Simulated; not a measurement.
A set of 12 reactions (ligand exchange), with CCSD(T)/CBS values in kJ/mol:

| reaction | ΔE |
| --- | --- |
| `N=C1OC([SiH3])O1` + `[CH3][AlH][SiH2]S` → `[CH3][AlH][SiH2]S[SiH3]` + `N=C1OCO1` | -102.4 |
| `C[SiH2]BCCl` + `CNC` → `C[SiH2]N(C)C` + `BCCl` | -54.6 |
| `[F][Mg][O][SiH3]` + CH₃SH → `C[S][Mg][O][SiH3]` + H–F | 59.9 |
| `[OH][GeH]([Cl])[CH2]Cl` + CH₃OH → `C[O][GeH]([OH])[Cl]` + `CCl` | -58.5 |
| `C=C(F)[SiH2][SeH]` + PH₃ → `P[SiH2][SeH]` + `C=CF` | -25.8 |
| `[F][Ti]([SH])([Cl])[Cl]` + CH₃OH → `C[O][Ti]([F])([SH])[Cl]` + HCl | -8.6 |
| `C[S][Cd][F]` + `O[SiH3]` → `[F][Cd][O][SiH3]` + CH₃SH | 61.6 |
| `CN[SiH2][GaH2]` + PH₃ → `P[SiH2][GaH2]` + CH₃NH₂ | 16.8 |
| `[BH2][SbH][SiH3]` + H₂Te → `[BH2][SbH][TeH]` + SiH₄ | -46.2 |
| `N[SiH2]C(F)[TeH]` + PH₃ → `P[TeH]` + `N[SiH2]CF` | -50.7 |
| `F[SiH2]O[SiH2][SiH3]` + `S[SiH2]Cl` → `[SiH3]S[SiH2]Cl` + `F[SiH2]O[SiH3]` | -69.2 |
| `[F][Ti]([SH])([Cl])[Cl]` + H–F → `[F][Ti]([F])([SH])[Cl]` + HCl | -9.5 |

Program: an electronic-structure code. Geometries: PBE0-D4/def2-TZVP. ΔE: electronic, gas phase. CCSD(T)/CBS is the MP2 limit (def2-TZVPP, def2-QZVPP) plus CCSD(T) − MP2 in def2-TZVPP, frozen cores. This one scheme is used for every species. DFT in def2-TZVPP. B3LYP here is the variant with VWN-RPA as its local correlation; programs differ in this. def2 core potentials past Kr. For Cd, Ga, Ge, Mg, Sb, Se, Te, Ti outer-core shells are correlated without core-valence functions, which leaves a few kJ/mol of doubt a bond. Scalar relativity is left out up to krypton. Each species was taken in one conformer, which may not be the lowest. Close contacts that the SMILES don't draw, and that count in the energies: H···Al 1.98 Å in `[CH3][AlH][SiH2]S[SiH3]`; Cl···B 2.17 Å in `C[SiH2]BCCl`.

Q: Give the mean, mean absolute and largest difference (level minus CCSD(T)/CBS, kJ/mol) for: r2SCAN-D4, PBE0-D4, B3LYP-D4, ωB97X-V, B2PLYP, PBE, r2SCAN, SCS-MP2/def2-TZVPP, CCSD/def2-TZVPP, CCSD(T)/def2-TZVPP, HF/def2-QZVPP, SCS-MP2/def2-QZVPP, HF/CBS(def2), MP2/CBS(def2). (Best estimate.)

A: The calculation gave: 
```csv
level,mean,mean absolute,largest
r2SCAN-D4,-0.3,5.1,-13.8
PBE0-D4,0.0,7.0,12.1
B3LYP-D4,-0.2,4.2,-11.6
ωB97X-V,-1.4,5.7,-21.3
B2PLYP,-0.2,4.7,9.4
PBE,2.1,8.5,21.5
r2SCAN,-0.3,5.4,-14.7
SCS-MP2/def2-TZVPP,-1.5,4.8,-8.9
CCSD/def2-TZVPP,-1.2,5.7,-14.1
CCSD(T)/def2-TZVPP,-0.2,3.8,8.3
HF/def2-QZVPP,-6.0,14.2,-33.5
SCS-MP2/def2-QZVPP,-1.4,4.5,-10.0
HF/CBS(def2),-6.0,14.3,-33.8
MP2/CBS(def2),-0.5,5.0,14.0
```

The largest T1 diagnostic in the set is 0.026, for `[F][Ti]([SH])([Cl])[Cl]` (customary mark 0.02).

CCSD(T)/CBS is a level of theory with its own doubt, and the functionals carry their triple-zeta basis error, so these figures describe this set and don't rank the functionals.

Wall-clock times of runs on species here (2 to 16 atoms): PBE0-D4/def2-TZVPP single point (41 runs), 0.15 to 7 s each on 2 to 4 threads, plus one NVIDIA H100 GPU for 2 of the runs; wB97X-V/def2-TZVPP single point (41 runs), 0.4 to 15 s each on 2 to 4 threads, plus one NVIDIA H100 GPU for 2 of the runs; MP2/def2-QZVPP single point (33 runs), 4.3 to 34 s each on 2 to 4 threads, plus one NVIDIA H100 GPU for 5 of the runs; CCSD(T)/def2-TZVPP single point (41 runs), 0.25 s to 14 min each on 2 to 4 threads, plus one NVIDIA H100 GPU for 5 of the runs. They ran on various AMD EPYC, Arm Neoverse and Intel Xeon processors (where recorded). Some hosts and some GPUs were shared with other jobs. The program was a development build.
